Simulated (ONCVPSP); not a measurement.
tellurium: ONCV pseudisation with BLYP, scalar-relativistic reference atom.

tellurium, optimised norm-conserving Vanderbilt (ONCV), made with ONCVPSP 4.0.1 (BLYP, scalar-relativistic). Core [Kr] 4d10, reference 5s1.5 5p4.5. Waves: 5s: rc 1.85 bohr, ncon 3, nbas 7, qcut 2.7 1/bohr, 2 projectors, debl 3.7 Ha; 5p: rc 1.70 bohr, ncon 4, nbas 8, qcut 5.3 1/bohr, 2 projectors, debl 2.8 Ha; d scattering state at 0.47 Ha: rc 1.65 bohr, ncon 4, nbas 7, qcut 5.3 1/bohr, 2 projectors, debl 2.7 Ha. Local part: polynomial inside 1.45 bohr (lpopt 5, dvloc0 2 Ha). Core correction: Teter function, fcfact 2.5, rcfact 1.45.

All-electron outer shells of the reference configuration (BLYP, scalar-relativistic, ld1.x):

```tsv
shell	level (eV)	outermost node (bohr)	outermost maximum (bohr)
4p	-114.82	0.38	0.74
4d	-42.10	0.36	0.81
5s	-15.38	0.91	1.77
5p	-6.07	1.00	2.14
```

Problem. Does this generation succeed?

Solution. No. ONCVPSP 4.0.1 stopped with "optimize: ERROR ps0norm > uunorm, code will stop": the continuity conditions at rc already need more norm inside rc than the all-electron wave has, so norm conservation cannot be met. It happened in the d channel.

Cost: the ONCVPSP run behind this lasted 1.2 s of wall time on one thread (processor not recorded).
